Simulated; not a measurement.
Energy difference R1 + R2 → P1, each structure at its B3LYP-D3(BJ)/def2-TZVP stationary point, reached from a drawn start; harmonic modes at that level show minima.
R1: H atom, charge 0, multiplicity 2.
R2, HF (SMILES F) (charge 0, multiplicity 1):
| atom | x (Å) | y (Å) | z (Å) |
|---|---|---|---|
| F | 0.0000 | 0.0000 | 0.4623 |
| H | 0.0000 | 0.0000 | -0.4623 |
P1, FH2 (SMILES F.[H]) (charge 0, multiplicity 2):
```xyz
3

F     -1.2751     0.0000     0.0000
H     -0.3476     0.0000     0.0000
H      1.6228     0.0000     0.0000
```

P less R. No zero-point or thermal terms; singlets are restricted closed shells; open shells are unrestricted. One arrangement of each flexible species, with no search for the lowest. No counterpoise correction.

Frozen-core correlation throughout. CBS(a, b) extrapolates the correlation energy as X⁻³ and adds the Hartree–Fock energy of set b.

Run with an electronic-structure code. All values are computed, each at the level named.

Question: What is the computed reaction energy (CCSD(T)/CBS(aug-cc-pVTZ, aug-cc-pVQZ))?

Answer: -0.2 kcal/mol

Question: Give the reaction energy at the level MP2/aug-cc-pVQZ.

Answer: -0.1 kcal/mol

Question: Give the reaction energy at the level CAM-B3LYP/def2-TZVPPD.

Answer: -0.7 kcal/mol
